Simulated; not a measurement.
`[SiH3]B1CN1` + `Cl[CH2][GeH]([Cl])[Cl]` → `Cl[SiH2]B1CN1` + `[CH3][GeH]([Cl])[Cl]` at 500 K and 1 bar (redistribution).

Isolated molecules relaxed with PBE0-D4/def2-TZVP; ΔE leaves out vibrations. CBS: MP2 limit from def2 TZ/QZ plus the TZ coupled-cluster correction, frozen cores. For Ge outer-core shells are correlated without core-valence functions, which leaves a few kJ/mol of doubt a bond. Scalar relativity is left out up to krypton. Each species was taken in one conformer, which may not be the lowest.

```json
{"species": "`[SiH3]B1CN1`", "CCSD(T)/CBS energy (Eh)": "-410.19867", "H − E (kJ/mol)": "226.6", "S (J/(mol·K))": "378.5"}
{"species": "`Cl[CH2][GeH]([Cl])[Cl]`", "CCSD(T)/CBS energy (Eh)": "-3495.38945", "H − E (kJ/mol)": "148.8", "S (J/(mol·K))": "437.4"}
{"species": "`Cl[SiH2]B1CN1`", "CCSD(T)/CBS energy (Eh)": "-869.43207", "H − E (kJ/mol)": "216.4", "S (J/(mol·K))": "419.9"}
{"species": "`[CH3][GeH]([Cl])[Cl]`", "CCSD(T)/CBS energy (Eh)": "-3036.22487", "H − E (kJ/mol)": "166.1", "S (J/(mol·K))": "401.1"}
```

H − E and S are ideal-gas, rigid-rotor, harmonic terms from PBE0-D4/def2-TZVP, for one conformer and one mirror image of each species. 1 Eh = 2625.50 kJ/mol, R = 8.31446 J/(mol·K).

Task: By hand: ΔE, ΔH, ΔS and ΔG.

Result: ΔE = (-869.43207) + (-3036.22487) − (-410.19867) − (-3495.38945) = -0.06882 Eh = -180.7 kJ/mol. Δ(H − E) = 216.4 + 166.1 − 226.6 − 148.8 = 7.1, so ΔH = -173.6 kJ/mol. ΔS = 419.9 + 401.1 − 378.5 − 437.4 = 5.1 J/(mol·K). ΔG = -173.6 − 500 × (5.1)/1000 = -176.2 kJ/mol.

Task: By hand: the equilibrium constant, and the temperature at which ΔG would vanish if ΔH and ΔS stayed fixed.

Result: log₁₀ K = −ΔG/(RT ln 10) = 18.4. ΔH and −TΔS have one sign here, so there is no such temperature. One of them is within its doubt of zero, so this could turn.

The number of gas molecules stays the same, so ΔS is small and ΔH decides. A doubt of 5 kJ/mol in ΔE shifts log₁₀ K by 0.5 here. Other conformers and mirror images would add mixing entropy, several J/(mol·K) or more a flexible species. Modes under 60 cm⁻¹, often nearly free rotors, make the harmonic entropy too high. These are equilibria of isolated gas molecules and say nothing of rates. Largest T1 diagnostic: 0.014 (customary marks: 0.02 for closed shells, 0.045 for open ones).

Wall-clock times of runs on species here (8 to 10 atoms): PBE0-D4/def2-TZVP relaxation (4 runs), 5.5 to 25 s each; PBE0-D4/def2-TZVP vibrational analysis (4 runs), 40 s to 2.4 min each. They ran on 2 to 4 threads of various AMD EPYC and Arm Neoverse processors (where recorded). Some hosts were shared, and the program was a development build.
